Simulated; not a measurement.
A set of 12 reactions (ligand exchange), with CCSD(T)/CBS values in kJ/mol:

```csv
reaction,ΔE
`O[Si](Cl)(Cl)Cl` + `O[SiH3]` → `O[Si](Cl)(Cl)O[SiH3]` + HCl,-39.6
`[OH][GaH][F]` + NH₃ → `[NH2][GaH][OH]` + H–F,41.3
`B[CH]([SiH3])[GeH3]` + `C[SiH](O)S` → `C[SiH](S)O[SiH3]` + `B[CH2][GeH3]`,-90.2
`SBBCl` + H₂Se → `ClBB[SeH]` + H₂S,1.1
`[F][SnH]([F])[F]` + CH₃SH → `C[S][SnH]([F])[F]` + H–F,-20.9
`C[NH][Al]([OH])[SH]` + `O[SiH3]` → `[OH][Al]([SH])[O][SiH3]` + CH₃NH₂,-73.3
`N=CB(F)S` + H₂S → `FB(S)S` + `C=N`,-53.9
`CB[SiH](O)S` + NH₃ → `N[SiH](O)S` + `BC`,-91.0
`NC([SiH3])[SiH2]Cl` + `CCS` → `CCS[SiH2]Cl` + `NC[SiH3]`,-61.8
`CC[SiH](N)[SiH3]` + `[CH3][Mg][OH]` → `[CH3][Mg][O][SiH3]` + `CC[SiH2]N`,-127.9
`C[O][Al]([OH])[SiH3]` + NH₃ → `C[O][Al]([NH2])[SiH3]` + H₂O,46.6
`O[SiH2][SiH2][SiH2]F` + `O=CO` → `O=CO[SiH2]F` + `O[SiH2][SiH3]`,-93.9
```

Computed with an electronic-structure code on PBE0-D4/def2-TZVP structures; ΔE is electronic, products minus reactants. CCSD(T)/CBS adds triple-zeta CCSD(T) − MP2 to the extrapolated MP2 energy (def2 sets, frozen cores). This one scheme is used for every species. DFT in def2-TZVPP. B3LYP here is the variant with VWN-RPA as its local correlation; programs differ in this. def2 core potentials past Kr. For Ga, Ge, Mg, Se, Sn outer-core shells are correlated without core-valence functions, which leaves a few kJ/mol of doubt a bond. Scalar relativity is left out up to krypton. One conformer a species, not always the lowest. Close contacts that the SMILES don't draw, and that count in the energies: S···B 2.13 Å in `CB[SiH](O)S`.

Q: Give the mean, mean absolute and largest difference (level minus CCSD(T)/CBS, kJ/mol) for: PBE-D4, r2SCAN-D4, PBE0-D4, B3LYP-D4, ωB97X-V, r2SCAN, HF/def2-TZVPP, SCS-MP2/def2-TZVPP, CCSD/def2-TZVPP, CCSD(T)/def2-TZVPP, HF/def2-QZVPP, MP2/def2-QZVPP, HF/CBS(def2), MP2/CBS(def2). (An estimate is asked.)

A: Computed: 
| level | mean | mean absolute | largest |
| --- | --- | --- | --- |
| PBE-D4 | 11.5 | 11.9 | 38.4 |
| r2SCAN-D4 | 4.7 | 5.5 | 14.4 |
| PBE0-D4 | 6.8 | 8.1 | 21.2 |
| B3LYP-D4 | 1.9 | 4.0 | 12.2 |
| ωB97X-V | 3.3 | 4.5 | 12.7 |
| r2SCAN | 4.7 | 5.6 | 15.1 |
| HF/def2-TZVPP | -10.6 | 19.8 | -70.1 |
| SCS-MP2/def2-TZVPP | -1.8 | 5.3 | -11.7 |
| CCSD/def2-TZVPP | -0.8 | 4.4 | -9.8 |
| CCSD(T)/def2-TZVPP | 1.1 | 2.1 | 6.5 |
| HF/def2-QZVPP | -11.1 | 21.4 | -71.9 |
| MP2/def2-QZVPP | -1.4 | 2.7 | -6.7 |
| HF/CBS(def2) | -11.1 | 21.6 | -72.2 |
| MP2/CBS(def2) | -1.7 | 3.2 | -7.0 |

The largest T1 diagnostic in the set is 0.016, for `O=CO` (customary mark 0.02).

CCSD(T)/CBS is a level of theory with its own doubt, and the functionals carry their triple-zeta basis error, so these figures describe this set and don't rank the functionals.

Wall times of runs on species here (2 to 16 atoms): PBE-D4/def2-TZVPP single point (43 runs), 0.2 to 7 s each on 2 to 4 threads, plus one NVIDIA H100 GPU for 2 of the runs; r2SCAN-D4/def2-TZVPP single point (43 runs), 0.45 to 8.5 s each on 2 to 4 threads, plus one NVIDIA H100 GPU for 2 of the runs; PBE0-D4/def2-TZVP relaxation (43 runs), 0.6 s to 6.5 min each on 2 to 4 threads, plus one NVIDIA H100 GPU for 3 of the runs; PBE0-D4/def2-TZVP vibrational analysis (35 runs), 0.8 s to 10 min each on 2 to 4 threads, plus one NVIDIA H100 GPU for 2 of the runs. They ran on various AMD EPYC, Arm Neoverse and Intel Xeon processors (where recorded). Some hosts and some GPUs were shared, and the program was a development build.
